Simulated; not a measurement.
Two members of one family (C nanocrystals, cubic, H-capped), computed with an electronic-structure code in the gas phase. A negative affinity means that the extra electron isn't bound at that geometry and level; within about 0.2 eV of zero the sign isn't settled. Binding counts from free atoms in the multiplicity of their measured ground term, without zero-point energy. Sets without diffuse functions give affinities that are too small. A dash marks a value that wasn't run or was left out as unsound. The structures are stationary points that may keep the symmetry of their start. Remarks come from the PBE and PBE0 runs and from stability tests at other levels; not every state was tested. A HOMO above zero means that the electron is unbound at that level and held by the basis, or that self-interaction error raises the level; the energy of removing that electron tells which.

First: C14H20 (singlet, charge 0, PBE-D4/def2-SVP geometry).

```xyz
34

C    -1.987    1.190    0.110
C     0.865   -2.133    0.363
C    -0.309   -0.179    1.432
C    -0.806   -0.787   -0.955
C    -0.262    1.586   -1.670
C     1.417    0.218   -0.351
C     0.234    2.192    0.714
C    -0.234   -2.193   -0.714
C    -1.417   -0.218    0.350
C    -0.865    2.133   -0.363
C     0.262   -1.586    1.670
C     1.987   -1.190   -0.110
C     0.806    0.786    0.955
C     0.309    0.179   -1.433
H    -2.444    1.579    1.046
H    -2.796    1.147   -0.650
H     1.278   -3.150    0.537
H    -0.744    0.213    2.379
H    -1.599   -0.833   -1.734
H    -1.039    1.551   -2.464
H     0.540    2.264   -2.035
H     2.231    0.896   -0.692
H    -0.181    2.601    1.661
H     1.046    2.882    0.395
H    -1.045   -2.883   -0.396
H     0.181   -2.601   -1.662
H    -2.231   -0.896    0.692
H    -1.278    3.150   -0.536
H    -0.540   -2.264    2.035
H     1.039   -1.550    2.465
H     2.797   -1.146    0.651
H     2.444   -1.578   -1.046
H     1.599    0.833    1.734
H     0.743   -0.213   -2.379
```

| level | HOMO (eV) | LUMO (eV) | gap (eV) | vertical EA (eV) | binding per atom (eV) |
| --- | --- | --- | --- | --- | --- |
| PBE-D4/def2-SVP | -6.18 | 0.40 | 6.58 | – | 4.81 |
| PBE-D4/def2-TZVP | -6.18 | -0.06 | 6.12 | -1.42 | 4.74 |
| r2SCAN-D4/def2-TZVP | -6.39 | 0.53 | 6.92 | – | 4.64 |
| PBE0-D4/def2-SVP | -7.45 | 1.25 | 8.70 | – | 4.76 |
| PBE0-D4/def2-TZVP | -7.40 | 0.73 | 8.13 | -1.78 | 4.69 |

Remarks: HOMO above zero (-1 doublet).

Second: C22H28 (singlet, charge 0, PBE-D4/def2-SVP geometry).

Cartesian coordinates in Å:
```
C 2.653 -0.601 -0.005
C 1.126 -1.981 1.485
C 1.987 -0.108 -2.374
C 1.993 1.728 -0.662
C 0.463 0.358 0.805
C -0.201 2.707 0.163
C -0.204 0.852 -1.554
C -1.707 1.345 1.635
C 0.455 -1.474 -0.898
C -1.050 -2.853 0.592
C -1.708 -0.508 -0.085
C -1.040 -1.013 2.300
C -2.380 1.842 -0.732
C 2.703 0.447 -1.130
C 1.196 -0.936 0.358
C -0.335 -2.300 1.838
C 0.525 -0.422 -2.025
C 0.524 1.437 -0.311
C -1.010 0.049 1.188
C -1.666 2.397 0.514
C -1.676 0.560 -1.197
C -1.006 -1.806 -0.530
H 3.178 -1.530 -0.319
H 3.180 -0.222 0.898
H 1.664 -1.593 2.380
H 1.658 -2.905 1.167
H 2.499 -1.026 -2.734
H 2.029 0.633 -3.203
H 2.509 2.151 0.229
H 2.037 2.505 -1.456
H 0.982 0.760 1.709
H 0.328 3.125 1.049
H -0.150 3.482 -0.635
H -0.171 1.613 -2.369
H -1.209 1.736 2.549
H -2.760 1.122 1.915
H 0.967 -2.404 -1.236
H -0.564 -3.794 0.256
H -2.106 -3.105 0.837
H -2.770 -0.737 0.169
H -0.544 -0.608 3.210
H -2.095 -1.229 2.577
H -2.374 2.598 -1.547
H -3.446 1.629 -0.499
H 3.762 0.677 -1.377
H -0.366 -3.054 2.654
H 0.002 -0.824 -2.921
H -2.172 3.326 0.854
H -2.188 0.154 -2.098
H -1.522 -2.201 -1.434
```

Question: Estimate the same table for the second.

Answer: 
```json
{"level": "PBE-D4/def2-SVP", "HOMO (eV)": "-5.87", "LUMO (eV)": "0.37", "gap (eV)": "6.24", "vertical EA (eV)": "–", "binding per atom (eV)": "4.98"}
{"level": "PBE-D4/def2-TZVP", "HOMO (eV)": "-5.87", "LUMO (eV)": "-0.11", "gap (eV)": "5.77", "vertical EA (eV)": "-1.21", "binding per atom (eV)": "4.90"}
{"level": "r2SCAN-D4/def2-TZVP", "HOMO (eV)": "-6.06", "LUMO (eV)": "0.44", "gap (eV)": "6.50", "vertical EA (eV)": "–", "binding per atom (eV)": "4.78"}
{"level": "PBE0-D4/def2-SVP", "HOMO (eV)": "-7.09", "LUMO (eV)": "1.22", "gap (eV)": "8.31", "vertical EA (eV)": "–", "binding per atom (eV)": "4.93"}
{"level": "PBE0-D4/def2-TZVP", "HOMO (eV)": "-7.05", "LUMO (eV)": "0.68", "gap (eV)": "7.72", "vertical EA (eV)": "-1.61", "binding per atom (eV)": "4.84"}
```

Remarks: HOMO above zero (-1 doublet).

Wall-clock times with 34 to 50 atoms in the input: PBE-D4/def2-SVP single point (2 runs), 3.8 to 11 s each; r2SCAN-D4/def2-TZVP single point (2 runs), 8 to 9.5 s each; PBE0-D4/def2-SVP single point (2 runs), 5.5 to 14 s each; PBE-D4/def2-TZVP single point (6 runs), 6 to 19 s each; PBE-D4/def2-SVP relaxation (2 runs), 13 to 20 s each; PBE0-D4/def2-TZVP single point (8 runs), 9.5 to 37 s each. They ran on one NVIDIA H100 GPU, with 2 threads of AMD EPYC 7R13. Launch command: `dft run in.yaml --threads 2 --pin off --events-out ev --progress --plain --max-ram 32768MiB --backend cuda --devices 0, --max-vram 18GiB`. Each time covers all that its run computed. The hosts and some GPUs were shared with other jobs. The program was a development build.
